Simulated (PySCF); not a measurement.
**One change to the structure, seen by NMR**

Starting compound: 4-Hydroxypyridine (Oc1ccncc1, C$_{5}$H$_{5}$NO).

¹H NMR (400 MHz, computed): δ 8.77 (d, 2H), 6.75 (d, 2H), 4.55 (br s, 1H). ¹³C{¹H} NMR (computed): δ 169.8 (C), 157.0 (CH), 114.2 (CH).

- structure optimised with GFN2-xTB
- shieldings: GIAO PBE0/pcSseg-1
- run in PySCF 2.14.0 with density-fitted response routines
- non-relativistic Hamiltonian, in vacuum, equivalent nuclei averaged, one computed conformer

δ = σ(ref) − σ, references computed at the same level: TMS for ¹H, ¹³C. Where no couplings were computed, multiplicities follow the n + 1 count of equivalent neighbours, and m marks all less simple cases (inequivalent or close neighbours, rings, F or P nearby). Shifts are as computed. Against solution values, carbons near 30 ppm lie about +3 ppm off and those near 130 ppm about +5 ppm. Of 1211 compounds with measured shifts, 218 miss one by over three times the rms of a fit or turn the order of signals round; such compounds aren't used in these exercises. OH and NH positions are gas-phase values without hydrogen bonding to other molecules.

(1) What are the spectra after this edit: H on C replaced by CH3, giving `Cc1cc(O)ccn1`?

(2) What are the spectra after this edit: SiH2 inserted into a O-C bond, giving `O[SiH2]c1ccncc1`?

(3) What are the spectra after this edit: H on C replaced by OCH3, giving `COc1cc(O)ccn1`?

(4) What are the spectra after this edit: H on C replaced by vinyl, giving `C=Cc1cnccc1O`?

## Answers

(1) ¹H NMR (400 MHz, computed): δ 8.54 (d, 1H), 6.92 (s, 1H), 6.33 (d, 1H), 4.47 (br s, 1H), 2.71 (s, 3H). ¹³C{¹H} NMR (computed): δ 169.9 (C), 166.1 (C), 155.7 (CH), 113.4 (CH), 111.0 (CH), 27.3 (CH3).

(2) ¹H NMR (400 MHz, computed): δ 9.05 (d, 2H), 7.62 (d, 2H), 5.40 (s, 2H), 1.33 (br s, 1H). ¹³C{¹H} NMR (computed): δ 155.4 (CH), 150.6 (C), 133.4 (CH).

(3) ¹H NMR (400 MHz, computed): δ 8.33 (d, 1H), 6.57 (d, 1H), 6.02 (s, 1H), 4.59 (br s, 1H), 4.10 (s, 3H). ¹³C{¹H} NMR (computed): δ 173.0 (C), 171.7 (C), 154.7 (CH), 108.8 (CH), 98.4 (CH), 55.9 (CH3).

(4) ¹H NMR (400 MHz, computed): δ 8.88 (s, 1H), 8.77 (d, 1H), 6.99 (d, 1H), 6.88 (m, 1H), 6.21 (m, 1H), 5.77 (m, 1H), 5.28 (br s, 1H). ¹³C{¹H} NMR (computed): δ 166.7 (C), 157.3 (CH), 153.8 (CH), 133.4 (CH), 125.8 (CH2), 123.8 (C), 115.0 (CH).

Time and hardware: 5 timed runs behind this (PBE0/pcSseg-1 NMR shielding; inputs of 12 to 16 atoms) needed 12 to 30 s of wall time each (median 23 s), on one thread of Arm Neoverse V1 (where recorded). Some hosts were shared with other jobs, which can slow a run.
